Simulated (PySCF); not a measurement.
Spectrum to structure. Method used: PySCF, TDDFT CAM-B3LYP/def2-SVPD, vertical, gas phase, core orbitals frozen in the response. Geometries: GFN2-xTB, one conformer each.

```json
{"state": "S1", "ν̃ (cm⁻¹)": "45980", "f": "0.0006", "main configurations (H = HOMO, L = LUMO)": "H→L (70%)"}
{"state": "S2", "ν̃ (cm⁻¹)": "47980", "f": "0.0027", "main configurations (H = HOMO, L = LUMO)": "H-2→L (45%), H-1→L (17%), H-3→L (8%)"}
{"state": "S3", "ν̃ (cm⁻¹)": "48890", "f": "0.0076", "main configurations (H = HOMO, L = LUMO)": "H-1→L (34%), H-2→L (17%), H→L+1 (16%)"}
{"state": "S4", "ν̃ (cm⁻¹)": "50320", "f": "0.0006", "main configurations (H = HOMO, L = LUMO)": "H-1→L+1 (43%), H-1→L+3 (14%), H→L+1 (10%)"}
{"state": "S5", "ν̃ (cm⁻¹)": "51020", "f": "0.0014", "main configurations (H = HOMO, L = LUMO)": "H-3→L (36%), H-2→L+1 (18%), H→L+3 (9%)"}
{"state": "S6", "ν̃ (cm⁻¹)": "51890", "f": "0.0005", "main configurations (H = HOMO, L = LUMO)": "H-3→L+1 (44%), H-2→L+1 (14%), H-1→L+3 (9%)"}
{"state": "S7", "ν̃ (cm⁻¹)": "60520", "f": "0.021", "main configurations (H = HOMO, L = LUMO)": "H→L+2 (67%), H→L+1 (15%)"}
{"state": "S8", "ν̃ (cm⁻¹)": "61130", "f": "0.019", "main configurations (H = HOMO, L = LUMO)": "H-1→L+2 (64%), H-1→L+1 (16%), H→L+2 (8%)"}
```

Triplets computed (Tamm–Dancoff): 4.90, 5.02, 5.28 eV.

Orbital energies (eV): HOMO-3 -10.10, HOMO-2 -9.94, HOMO-1 -9.48, HOMO -9.37, LUMO 0.14, LUMO+1 0.88, LUMO+2 1.15.

Task: Which candidate is it?
A. `[C@H]12[C@H]([C@]1(CF)C)C2`
B. `C[C@@H]1CC/C1=C/F`
C. `F[C@H]1CC=CCC1`
D. `C#C[Si@H](F)C#CC`

Result: D. Its S1, at 5.70 eV, is the lowest among the candidates; the nearest of the others has S1 at 6.65 eV. S1 is HOMO→LUMO (70%). Löwdin shares by element: HOMO carbon 85% or more (atoms not listed hold the other 15%); LUMO carbon 44% or more, silicon 25% (atoms not listed hold the other 30%). At the same level the other candidates give, for their lowest levels:
- `F[C@H]1CC=CCC1`: 6.80 eV (f 0.020); 7.29 eV (f 0.269); 7.74 eV (f 0.012); 7.86 eV (f 0.023); 7.91 eV (f 0.002); T1 4.46 eV; HOMO -8.46, LUMO 1.27 eV
- `C[C@@H]1CC/C1=C/F`: 6.65 eV (f 0.065); 6.92 eV (f 0.218); 7.18 eV (f 0.007); 7.57 eV (f 0.011); 7.81 eV (f 0.002); T1 4.25 eV; HOMO -8.30, LUMO 1.21 eV
- `C[C@@]1(CF)[C@@H]2C[C@@H]21`: 7.20 eV (f 0.008); 7.53 eV (f 0.054); 7.64 eV (f 0.024); 7.83 eV (f 0.010); 8.35 eV (f 0.037); T1 6.61 eV; HOMO -8.63, LUMO 1.43 eV

Without π bonds the low states are Rydberg-like; a valence basis with one diffuse set may place them up to an eV too high.

Time and hardware: 4 timed runs behind this (TDDFT CAM-B3LYP/def2-SVPD; inputs of 12 to 16 atoms) took 55 to 92 s of wall time each, on one thread of Arm Neoverse N1 (where recorded). Some hosts were shared, so the times are rough.
